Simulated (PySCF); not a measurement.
H12Si5, charge +1, doublet, at a GFN2-xTB geometry (a state made from the parent by changing its charge; the spin is typed, not shown lowest).

PySCF was given this input:
```python
from pyscf import gto, scf, dft

mol = gto.Mole()
mol.atom = '''
    Si   -0.25310907   -2.10767374   -1.16153954
    Si   -0.00493928    0.00604900   -0.00649941
    Si   -0.37198370    2.10080515   -1.15812306
    Si   -1.70641778   -0.05581147    1.71192735
    Si    2.33502040    0.05813586    0.61132287
    H    -1.61992800   -2.10188582   -1.67691024
    H    -0.01411831   -3.24864787   -0.28647268
    H     0.70579989   -2.06426398   -2.26262025
    H    -0.17709254    3.25390838   -0.28784835
    H    -1.74309288    2.03186722   -1.65786410
    H     0.57339102    2.10400946   -2.27198950
    H    -3.05772283   -0.04371138    1.16609495
    H    -1.44627122   -1.27496059    2.47362373
    H    -1.44995516    1.12167623    2.53780823
    H     2.53239503   -1.12441119    1.44608538
    H     3.22171230    0.05213011   -0.54527641
    H     2.49489495    1.27322203    1.40613391
'''
mol.basis = 'sto-3g'
mol.charge = 1
mol.spin = 1
mol.verbose = 4
mol.build()

mf = dft.UKS(mol)
mf.xc = 'revpbe'
mf.grids.atom_grid = (99, 590)
mf.grids.prune = None
mf.kernel()
```

Q: What number of basis functions does REVPBE/STO-3G run with PySCF give?

A: 57

Q: Predict the Mulliken (on the basis functions themselves) charges in atom order from REVPBE/STO-3G.

A: Si1 0.42, Si2 0.11, Si3 0.42, Si4 0.42, Si5 0.42, H6 -0.07, H7 -0.06, H8 -0.07, H9 -0.07, H10 -0.07, H11 -0.07, H12 -0.06, H13 -0.07, H14 -0.07, H15 -0.07, H16 -0.06, H17 -0.07

Q: Give the nuclear repulsion energy at this geometry.

A: 486.6242 Eh

The charges belong to the state on which the SCF converged, which isn't shown to be the lowest. The nuclear repulsion energy depends only on the nuclei and their positions, and the number of basis functions only on the atoms and the basis set.
